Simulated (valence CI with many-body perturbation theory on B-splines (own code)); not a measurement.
Values are calculated unless marked as measured or tabulated.
# No89+: magnetic and hyperfine properties of the levels

Method: relativistic CI+MBPT: three valence electrons over a frozen Dirac-Fock core [Ne], radial functions for each j: 11 s, 11 p, 10 d, 8 f, 5 g, 2 h, with the one-electron correlation potential Σ1 (screened to all orders), the two-electron term Σ2, the three-electron term Σ3, Breit, model QED; selected single and double excitations, second order for the rest, scaled by the run's own slope (own B-spline code, finite nucleus).

No measured spectrum was set against this ion. As an estimate, large intervals hold to a few tenths of a per cent, small ones and those within an open d or f shell to about a per cent.

A/g_I is the dipole constant over the nuclear g factor μ/I (μ in nuclear magnetons, uniformly magnetised nucleus), B/Q the quadrupole constant per barn. Both hold the static response of the core; the bare values leave it out. Large factors of s and p1/2 electrons are usually good to 5 to 10 %; those of open d and f shells near neutrality can be off by tens of per cent, and small factors of p3/2, d and f electrons come from cancelling terms and can be off by a factor of two or in sign, in half-filled shells by more. B is blank for J = 1/2, where it vanishes, and for nearly pure S terms. Energies count from the lowest level.

Levels are named by their leading jj configuration (3d3/2^4 stands for four electrons in 3d with j = 3/2), which in mixed levels can hold well under half, so a name can repeat and another be missing. Letters in brackets count levels of one name in rising energy.

| Level | E (× 10³ cm⁻¹) | g | A/g_I (MHz) | A/g_I bare | B/Q (MHz/b) | B/Q bare |
| --- | --- | --- | --- | --- | --- | --- |
| (3s^2 3p1/2) J=1/2 | 0.00 | 0.624 | 1.34e+07 | 1.32e+07 |  |  |
| (3s 3p1/2^2) J=1/2 | 2344.6 | 2.000 | 3.47e+07 | 3.41e+07 |  |  |
| (3s^2 3p3/2) J=3/2 | 14545 | 1.306 | 696000 | 690000 | 1520000 | 1510000 |
| (3s 3p1/2 3p3/2) J=3/2 [a] | 16484 | 1.575 | 6330000 | 6230000 | 1250000 | 1240000 |
| (3s 3p1/2 3p3/2) J=5/2 | 16716 | 1.306 | 9990000 | 9830000 | 1400000 | 1390000 |
| (3s 3p1/2 3p3/2) J=3/2 [b] | 16890 | 0.960 | 1670000 | 1650000 | 499000 | 497000 |
| (3s 3p1/2 3p3/2) J=1/2 | 17086 | 1.295 | -1.49e+07 | -1.46e+07 |  |  |
| (3s^2 3d3/2) J=3/2 | 17481 | 0.843 | -43700 | -24300 | 457000 | 458000 |
| (3s 3p1/2 3d3/2) J=3/2 [a] | 19015 | 0.592 | -2420000 | -2360000 | 357000 | 360000 |
| (3s 3p1/2 3d3/2) J=5/2 | 19266 | 0.988 | 9820000 | 9670000 | 218000 | 224000 |
| (3p1/2^2 3p3/2) J=3/2 | 19285 | 1.158 | 2970000 | 2930000 | 1000000 | 994000 |
| (3s 3p1/2 3d3/2) J=1/2 | 19625 | 0.413 | -1.54e+07 | -1.51e+07 |  |  |
| (3s 3p1/2 3d3/2) J=3/2 [b] | 19804 | 1.251 | 6990000 | 6880000 | 519000 | 516000 |
| (3s^2 3d5/2) J=5/2 | 20175 | 1.175 | 188000 | 194000 | 293000 | 295000 |
| (3p1/2^2 3d3/2) J=3/2 | 21831 | 0.768 | 380000 | 385000 | 277000 | 282000 |
| (3s 3p1/2 3d5/2) J=5/2 [a] | 22159 | 1.338 | 3060000 | 3020000 | 274000 | 276000 |
| (3s 3p1/2 3d5/2) J=7/2 | 22355 | 1.212 | 6970000 | 6860000 | 181000 | 184000 |
| (3s 3p1/2 3d5/2) J=5/2 [b] | 22481 | 1.020 | -39600 | -22400 | 255000 | 257000 |
| (3s 3p1/2 3d5/2) J=3/2 | 22514 | 1.113 | -9280000 | -9100000 | 156000 | 157000 |
| (3p1/2^2 3d5/2) J=5/2 | 24935 | 1.175 | 122000 | 139000 | 247000 | 249000 |
| (3s 3p3/2^2) J=5/2 | 31162 | 1.431 | 7510000 | 7390000 | 126000 | 125000 |
| (3s 3p3/2^2) J=1/2 | 31627 | 1.942 | 3.48e+07 | 3.42e+07 |  |  |
| (3s 3p3/2^2) J=3/2 | 31714 | 1.175 | -6130000 | -6010000 | -105000 | -104000 |
| (3s 3p3/2 3d3/2) J=5/2 [a] | 33568 | 1.191 | 5540000 | 5460000 | 106000 | 105000 |
| (3p1/2 3p3/2^2) J=3/2 | 33704 | 1.405 | 2440000 | 2410000 | -111000 | -112000 |
| (3s 3p3/2 3d3/2) J=1/2 [a] | 33825 | 2.114 | 2.19e+07 | 2.15e+07 |  |  |
| (3s 3p3/2 3d3/2) J=3/2 [a] | 33853 | 1.230 | -699000 | -674000 | 96700 | 92800 |
| (3s 3p3/2 3d3/2) J=7/2 | 33911 | 1.183 | 5400000 | 5320000 | 1770000 | 1760000 |
| (3p1/2 3p3/2^2) J=1/2 | 33936 | 0.631 | 4980000 | 4910000 |  |  |
| (3s 3p3/2 3d3/2) J=5/2 [b] | 33977 | 1.112 | 793000 | 795000 | 900000 | 891000 |
| (3s 3p3/2 3d3/2) J=3/2 [b] | 34306 | 1.011 | 1940000 | 1920000 | -727000 | -719000 |
| (3s 3p3/2 3d3/2) J=5/2 [c] | 34436 | 0.999 | -177000 | -160000 | 598000 | 599000 |
| (3s 3p3/2 3d3/2) J=1/2 [b] | 34547 | 0.614 | 1.01e+07 | 9980000 |  |  |
| (3p1/2 3p3/2 3d3/2) J=5/2 [a] | 36003 | 0.943 | 3480000 | 3430000 | -101000 | -98500 |
| (3p1/2 3p3/2 3d3/2) J=3/2 [a] | 36122 | 0.859 | 1920000 | 1900000 | -833000 | -824000 |
| (3p1/2 3p3/2 3d3/2) J=1/2 [a] | 36165 | 0.164 | 6780000 | 6670000 |  |  |
| (3p1/2 3p3/2 3d3/2) J=7/2 | 36227 | 0.987 | 2340000 | 2310000 | 1750000 | 1740000 |
| (3s 3d3/2^2) J=3/2 | 36439 | 0.815 | -3980000 | -3890000 | 79100 | 77100 |
| (3s 3p3/2 3d5/2) J=9/2 | 36456 | 1.305 | 4170000 | 4110000 | 1820000 | 1810000 |
| (3p1/2 3p3/2 3d3/2) J=5/2 [b] | 36484 | 1.077 | 991000 | 988000 | 1070000 | 1070000 |

Cost: the run behind this needed 52 s (wall time) on one thread of Intel Xeon Platinum 8559C (Emerald Rapids). The host was shared with other jobs, which can slow a run.
